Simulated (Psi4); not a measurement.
H3AlCl2O (SMILES O.[Cl][AlH][Cl]), singlet, at a GFN2-xTB geometry (such geometries of metal compounds can be far from the true shape).

Here is a job for Psi4.
```
memory 2 GB

molecule mol {
0 1
Al   -0.363208    0.149387    0.353758
H    -1.471300    0.320446    1.393396
Cl    1.540663    0.315855    1.099360
Cl   -0.892223    0.685202   -1.554489
O    -0.476237   -1.819558    0.183350
H     0.023447   -2.443020    0.721304
H    -1.044043   -2.280960   -0.443139
}

set {
  basis cc-pvdz
  reference rhf
  freeze_core true
}

energy('mp3')
print_variables()
```

Q: What is the computed MP2 correlation energy (Psi4 with MP3/cc-pVDZ)?

A: -0.5325 Eh

Q: What nuclear repulsion energy does MP3/cc-pVDZ give?

A: 267.7461 Eh

Q: Estimate the total energy that MP3/cc-pVDZ returns for this input.

A: -1238.2772 Eh

Q: What number of basis functions does MP3/cc-pVDZ give?

A: 83
